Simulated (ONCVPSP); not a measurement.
## What one change does to a pseudopotential (U, ONCV)

uranium, optimised norm-conserving Vanderbilt (ONCV), made with ONCVPSP 4.0.1 (PBE, scalar-relativistic). Core [Xe] 4f14 5d10, reference 5f3 6s2 6p6 6d1 7s1.5 (charge +0.5). Waves: 6s+7s: rc 2.45 bohr, ncon 3, nbas 8, qcut 4.6 1/bohr, 2 projectors; 6p: rc 2.90 bohr, ncon 4, nbas 8, qcut 5.7 1/bohr, 2 projectors, debl 3.3 Ha; 6d: rc 3.10 bohr, ncon 5, nbas 8, qcut 3.3 1/bohr, 2 projectors, debl 3.9 Ha; 5f: rc 1.30 bohr, ncon 3, nbas 7, qcut 8.2 1/bohr, 2 projectors, debl 1 Ha. Local part: polynomial inside 1.20 bohr (lpopt 4, dvloc0 2 Ha). Core correction: none.

All-electron outer shells of the reference configuration (PBE, scalar-relativistic, ld1.x):

| shell | level (eV) | outermost node (bohr) | outermost maximum (bohr) |
| --- | --- | --- | --- |
| 5d | -101.87 | 0.43 | 0.80 |
| 6s | -50.76 | 0.78 | 1.35 |
| 6p | -26.14 | 0.89 | 1.61 |
| 7s | -6.68 | 1.75 | 3.42 |
| 5f | -6.23 | 0.44 | 1.05 |
| 6d | -4.99 | 1.07 | 2.38 |

Change: d: rc 4.08.

Cutoffs: the cutoffs (Ha) at which the residual kinetic energy of the hardest occupied pseudo-wave falls to 1 and 0.1 mHa per electron; they do not see the model core or the augmentation charge, which bear on the density cutoff. Errors are all-electron minus pseudo energies relative to the spin-unpolarised reference configuration.

Question: How do hardness, ghosts and transferability respond?

Answer: The potential gets neither clearly harder nor softer (118 Ha and 190 Ha → 118 Ha and 190 Ha); both files keep a bound ghost (s); of the 4 tests that both files solve, the error grows in 2 and shrinks in 2 by more than 15 % and 0.3 meV (median size 4.8 → 5.4 meV).

| quantity | base | changed |
| --- | --- | --- |
| cutoff, loose | 118 Ha | 118 Ha |
| cutoff, tight | 190 Ha | 190 Ha |
| loose cutoff by channel | s 7.0 Ha, p 5.6 Ha, d 4.6 Ha, f 118 Ha | s 7.0 Ha, p 5.6 Ha, d 4.2 Ha, f 118 Ha |
| bound ghosts | s | s |
| GHOST(+) flags under 300 eV | p at 91.1 eV, d at 156.3 eV | p at 91.1 eV, d at 171.7 eV |
| error for 5f3 6s2 6p6 6d1 7s2, meV [ΔE -2.72 eV] | +1.6 | +1.1 |
| error for 5f3 6s2 6p6 6d1 7s1, meV [ΔE 3.99 eV] | -2.1 | -2.8 |
| error for 5f3 6s2 6p6 6d1 7s0, meV [ΔE 16.03 eV] | -7.5 | -16 |
| error for 5f4 6s2 6p6 6d1 7s0, meV [ΔE 5.25 eV] | +15 | +7.9 |
| s: phases at 2.49 bohr within 0.05 rad from the reference energy up to (Ha; the scan ends near 5) | 4.1 | 4.1 |
| p: phases at 2.94 bohr within 0.05 rad from the reference energy up to (Ha; the scan ends near 5) | 3.2 | 3.2 |
| f: phases at 1.32 bohr within 0.05 rad from the reference energy up to (Ha; the scan ends near 5) | to the end of the scan | to the end of the scan |

 A true bound ghost makes a file unfit for plane-wave use even where its test errors are small: the radial tests pick states by their node count and pass the ghost by.

The phases are scanned on a grid, which can step over a narrow ghost, so a range of agreement may be shorter than given.

Timing: of two timed runs behind this, the shorter needed 8.1 s of wall time and the longer 8.2 s, on one thread (processor not recorded).
